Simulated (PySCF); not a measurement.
The aim was a calculation of As2, triplet, geometry from GFN2-xTB (a higher spin typed on purpose: for a closed-shell molecule this is an excited state) with B3LYP/def2-SVP (PySCF).

Here is a job for PySCF.
```python
from pyscf import gto, scf, dft

mol = gto.Mole()
mol.atom = '''
    As   -0.000000   -0.000000   -1.127166
    As    0.000000    0.000000    1.127166
'''
mol.basis = 'def2-svp'
mol.charge = 0
mol.verbose = 5
mol.build()

mf = dft.UKS(mol)
mf.xc = 'b3lyp'
mf.kernel()
mf.analyze()
```

The log (banner, timings and long lists left out):

```
PySCF version 2.14.0

[INPUT] verbose = 5
[INPUT] max_memory = 4000
[INPUT] num. atoms = 2
[INPUT] num. electrons = 66
[INPUT] charge = 0
[INPUT] spin (= nelec alpha-beta = 2S) = 0
[INPUT] symmetry False subgroup None
[INPUT] Mole.unit = angstrom
[INPUT] Symbol           X                Y                Z      unit          X                Y                Z       unit  Magmom
[...]
[INPUT] ---------------- BASIS SET ----------------
[INPUT] l, kappa, [nprim/nctr], expnt,             c_1 c_2 ...
[INPUT] As
[...]
                                15036.861711      0.010930176963
                                3421.2902833      0.05429417461
                                966.16965717      0.18976078153
                                314.87394026      0.38775195453
                                108.7082379       0.3040281204
[...]
                                25.038221139      0.64697607762
                                10.390964343      0.44223608673
[...]
                                3.1281217449      0.73319107613
                                1.3884885073      0.45533653943
[...]
                                319.9992927       0.067454750717
                                101.67734092      0.2675977211
                                36.886323845      0.5377684452
                                13.861115909      0.35992570244
[...]
                                3.0316247187      0.57030149334
                                1.278307834       0.26606170238
[...]
                                24.190416102      0.14107454677
                                8.4045015119      0.36875228915
                                2.9808970748      0.48409561362
[...]
nuclear repulsion = 255.629597899458
number of shells = 24
number of NR pGTOs = 148
number of NR cGTOs = 64
basis = def2-svp
ecp = {}

******** <class 'pyscf.dft.uks.UKS'> ********
method = UKS
initial guess = minao
damping factor = 0
level_shift factor = 0
DIIS = <class 'pyscf.scf.diis.CDIIS'>
diis_start_cycle = 1
diis_space = 8
diis_damp = 0
SCF conv_tol = 1e-09
SCF conv_tol_grad = None
SCF max_cycles = 50
direct_scf = True
direct_scf_tol = 1e-13
number electrons alpha = 33  beta = 33
XC library pyscf.dft.libxc version 7.1.2
    S. Lehtola, C. Steigemann, M. J. T. Oliveira, and M. A. L. Marques,  SoftwareX 7, 1–5 (2018)
XC functionals = b3lyp
    P. J. Stephens, F. J. Devlin, C. F. Chabalowski, and M. J. Frisch,  J. Phys. Chem. 98, 11623 (1994)
radial grids:
[...]
converged SCF energy = -4471.28308561082  <S^2> = 2.5579538e-13  2S+1 = 1
Total Energy =                       -4471.283085610820308
[...]
spin_pop of  0 As 3py       0.00000
spin_pop of  0 As 3pz       0.00000
spin_pop of  0 As 4px      -0.00000
spin_pop of  0 As 4py      -0.00000
spin_pop of  0 As 4pz      -0.00000
spin_pop of  0 As 5px      -0.00000
spin_pop of  0 As 5py      -0.00000
spin_pop of  0 As 5pz      -0.00000
spin_pop of  0 As 3dxy      0.00000
spin_pop of  0 As 3dyz      0.00000
spin_pop of  0 As 3dz^2     0.00000
spin_pop of  0 As 3dxz      0.00000
spin_pop of  0 As 3dx2-y2    0.00000
spin_pop of  0 As 4dxy     -0.00000
spin_pop of  0 As 4dyz      0.00000
spin_pop of  0 As 4dz^2     0.00000
spin_pop of  0 As 4dxz      0.00000
spin_pop of  0 As 4dx2-y2   -0.00000
spin_pop of  0 As 5dxy     -0.00000
spin_pop of  0 As 5dyz      0.00000
spin_pop of  0 As 5dz^2     0.00000
spin_pop of  0 As 5dxz      0.00000
spin_pop of  0 As 5dx2-y2   -0.00000
spin_pop of  1 As 1s        0.00000
spin_pop of  1 As 2s        0.00000
spin_pop of  1 As 3s        0.00000
spin_pop of  1 As 4s        0.00000
spin_pop of  1 As 5s       -0.00000
spin_pop of  1 As 2px      -0.00000
spin_pop of  1 As 2py      -0.00000
spin_pop of  1 As 2pz      -0.00000
spin_pop of  1 As 3px       0.00000
spin_pop of  1 As 3py       0.00000
spin_pop of  1 As 3pz       0.00000
spin_pop of  1 As 4px      -0.00000
spin_pop of  1 As 4py      -0.00000
spin_pop of  1 As 4pz      -0.00000
spin_pop of  1 As 5px      -0.00000
spin_pop of  1 As 5py      -0.00000
spin_pop of  1 As 5pz      -0.00000
spin_pop of  1 As 3dxy      0.00000
spin_pop of  1 As 3dyz      0.00000
spin_pop of  1 As 3dz^2     0.00000
spin_pop of  1 As 3dxz      0.00000
spin_pop of  1 As 3dx2-y2    0.00000
spin_pop of  1 As 4dxy     -0.00000
spin_pop of  1 As 4dyz      0.00000
spin_pop of  1 As 4dz^2     0.00000
spin_pop of  1 As 4dxz      0.00000
spin_pop of  1 As 4dx2-y2   -0.00000
spin_pop of  1 As 5dxy     -0.00000
spin_pop of  1 As 5dyz      0.00000
spin_pop of  1 As 5dz^2     0.00000
spin_pop of  1 As 5dxz      0.00000
spin_pop of  1 As 5dx2-y2   -0.00000
 ** Mulliken Spin Density (per atom)  **
spin density of  0 As =     -0.00000
spin density of  1 As =      0.00000
 ** Mulliken pop alpha/beta on meta-lowdin orthogonal AOs **
 ** Mulliken pop       alpha | beta **
In total            33.00000 | 33.00000
 ** Mulliken atomic charges   ( Nelec_alpha | Nelec_beta ) **
charge of  0As =      0.00000  (    16.50000     16.50000 )
charge of  1As =     -0.00000  (    16.50000     16.50000 )
Dipole moment(X, Y, Z, Debye): -0.00000,  0.00000, -0.00000
```

Diagnose this run.

spin was left out for an open shell. The run ends without an error, but with the wrong result: -4471.28309 Eh against -4471.22094 Eh for the correct input (-39.00 kcal/mol). Signs: electrons (alpha, beta) 33, 33 in place of 34, 32; <S^2> 0.00 in place of 2.00. Mend: spin=2.
```diff
 mol.charge = 0
+mol.spin = 2
 mol.build()
```
